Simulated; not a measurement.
Values are calculated unless marked as measured or tabulated.
Pb2+, 80 electrons, occupied as [Hg] (the NIST ground configuration).

Level of theory: Dirac Kohn-Sham, LDA (Slater exchange, Perdew-Wang correlation), spin-unpolarised, spherical densities, finite nucleus; Fermi nuclear charge, rms radius 5.5012 fm (a radial shooting solver on a logarithmic mesh with Libxc functionals).

Energy parts (eV):
| part | energy |
|---|---|
| total | -569006.81 |
| kinetic | 661446.69 |
| electron-nucleus | -1438443.86 |
| Hartree | 218284.99 |
| exchange-correlation | -10294.63 |

Orbitals (lengths in bohr, moments of r in powers of bohr; <r^-3> diverges for s and p1/2; r(max) is where P^2 peaks):
orbital,occ.,eigenvalue (eV),<r^-3>,<r^2>,r(max),small-component weight
1s1/2,2,-87865.66,-,0.0003580,0.009854,9.77e-02
2s1/2,2,-15718.99,-,0.005373,0.05743,2.25e-02
2p1/2,2,-15107.96,-,0.003777,0.04199,2.27e-02
2p3/2,4,-12921.00,23370,0.004959,0.04971,1.99e-02
3s1/2,2,-3785.486,-,0.03483,0.1616,7.58e-03
3p1/2,2,-3507.335,-,0.03162,0.1504,7.54e-03
3p3/2,4,-3019.509,5516,0.03796,0.1661,6.74e-03
3d3/2,4,-2557.731,968.9,0.02894,0.1288,6.63e-03
3d5/2,6,-2453.816,790.9,0.03065,0.1331,6.42e-03
4s1/2,2,-869.2512,-,0.1670,0.3630,2.62e-03
4p1/2,2,-748.5787,-,0.1693,0.3603,2.52e-03
4p3/2,4,-628.9091,1358,0.2007,0.3921,2.21e-03
4d3/2,4,-431.1922,216.5,0.2085,0.3832,2.01e-03
4d5/2,6,-408.8500,172.5,0.2194,0.3929,1.93e-03
4f5/2,6,-152.5912,37.91,0.2435,0.3471,1.57e-03
4f7/2,8,-147.5551,35.91,0.2503,0.3516,1.54e-03
5s1/2,2,-160.8084,-,0.8170,0.7893,7.08e-04
5p1/2,2,-119.4091,-,0.9374,0.8269,6.21e-04
5p3/2,4,-96.8255,252.1,1.138,0.9046,5.22e-04
5d3/2,4,-39.6537,26.27,1.864,1.054,3.30e-04
5d5/2,6,-37.0202,20.29,2.004,1.087,3.08e-04
6s1/2,2,-27.8464,-,5.280,1.920,1.15e-04

The highest occupied level is 6s1/2 at -27.846 eV. The electron density at the nucleus is 2.725e+06 e/bohr^3. The density falls to 0.001 e/bohr^3 at r = 3.67 bohr.

Run time: the calculation behind this needed 0.18 s (wall time) on one thread (processor not recorded).
